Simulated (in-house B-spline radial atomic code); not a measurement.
Ionisation energies with and without relativity, with size and susceptibility from the Dirac run. Dirac energy differences include first-order Breit, QED and recoil terms. NIST's values go from ground level to ground level; the uncertainty of those that are theory runs from under 0.1 % in few-electron ions to several per cent in heavy many-electron ones. Computed with a B-spline radial code for spherical atoms: non-relativistic Hartree-Fock and Dirac-Hartree-Fock, averages of the configuration (point nuclei without relativity, finite nuclei with it).

For ions that NIST doesn't list, the configuration is carried over from the isoelectronic series.

| ion | configuration | configuration after | ionisation non-relativistic (eV) | ionisation Dirac Breit and QED (eV) | tabulated value (eV) | tabulated kind | radius at density 0.001 (bohr) | diamagnetic susceptibility (10⁻⁶ cm³/mol) |
| --- | --- | --- | --- | --- | --- | --- | --- | --- |
| Ho2+ | [Xe] 4f11 | [Xe] 4f10 | 25.420 | 20.894 | 22.79 | semi-empirical | 3.328 | -29.397 |
| Db2+ | [Rn] 5f14 6d2 7s1 | [Rn] 5f14 6d2 | 18.617 | 22.936 | 23.1 | tabulated theory | 4.152 | -47.849 |
| Mt2+ | [Rn] 5f14 6d5 7s2 | [Rn] 5f14 6d5 7s1 | - | 27.800 | - | - | 4.037 | -50.598 |
| Lv2+ | [Rn] 5f14 6d10 7s2 7p2 | [Rn] 5f14 6d10 7s2 7p1 | 22.499 | 24.253 | - | - | 4.17 | -55.291 |
| Og2+ | [Rn] 5f14 6d10 7s2 7p4 | [Rn] 5f14 6d10 7s2 7p3 | 25.893 | 28.114 | - | - | 4.241 | -58.766 |

Timing: 19 timed runs behind this needed 0.09 to 2.4 s of wall time each (median 1.5 s), on one thread (processor not recorded).
